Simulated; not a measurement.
Consider the ligand exchange at a B–O bond: `C[SiH2]B(O)O` + HCl → `C[SiH2]B(O)Cl` + H₂O.

Gas-phase electronic energies from the program, PBE0-D4/def2-TZVP geometries. CBS: MP2 limit from def2 TZ/QZ plus the TZ coupled-cluster correction, frozen cores. This one scheme is used for every species. DFT in def2-TZVPP. B3LYP here is the variant with VWN-RPA as its local correlation; programs differ in this. Each species was taken in one conformer, which may not be the lowest.

```
             level  ΔE (kcal/mol)  difference from CCSD(T)/CBS
            PBE-D4            6.8                          0.0
         r2SCAN-D4            7.7                          0.9
           PBE0-D4            7.0                          0.2
           ωB97M-V            7.8                          1.0
            B2PLYP            8.1                          1.3
               PBE            7.3                          0.5
            r2SCAN            7.8                          1.0
              PBE0            7.4                          0.6
             B3LYP            8.7                          1.9
     HF/def2-TZVPP            9.2                          2.4
    MP2/def2-TZVPP            6.7                         -0.1
SCS-MP2/def2-TZVPP            7.5                          0.7
   CCSD/def2-TZVPP            8.3                          1.5
    MP2/def2-QZVPP            6.1                         -0.7
SCS-MP2/def2-QZVPP            6.9                          0.1
    CCSD/CBS(def2)            7.2                          0.4
       CCSD(T)/CBS            6.8                            0
```

Largest T1 diagnostic among the species: 0.013.

In def2-TZVPP, CCSD(T) changes the Hartree–Fock value by −1.3 kcal/mol (the triples alone add −0.4 kcal/mol) and MP2 changes it by −2.5 kcal/mol. The D4 term adds −0.8 kcal/mol with B3LYP and −0.4 kcal/mol with PBE0; it sums over pairs of atoms, weighted by their polarisabilities, and B3LYP, whose exchange is more repulsive, gets the larger term.

CCSD(T)/CBS has its own doubt, a few kJ/mol and more with outer-core shells, so smaller differences from it don't rank the levels.

Wall-clock times of runs on species here (2 to 12 atoms): B97M-V/def2-TZVPP single point (2 runs), 0.55 to 0.7 s each on 2 threads; PBE-D4/def2-TZVPP single point (4 runs), 0.25 to 2.8 s each on 2 to 4 threads; PBE0-D4/def2-TZVPP single point (4 runs), 0.2 to 3.4 s each on 2 to 4 threads; r2SCAN-D4/def2-TZVPP single point (4 runs), 0.45 to 6 s each on 2 to 4 threads; PBE0-D4/def2-TZVP relaxation (4 runs), 0.65 s to 2.2 min each on 2 to 4 threads; CCSD(T)/def2-TZVPP single point (4 runs), 0.25 s to 3.6 min each on 2 to 4 threads. They ran on Arm Neoverse V1 or Arm Neoverse V2 (where recorded). Some hosts were shared with other jobs. The program was a development build.
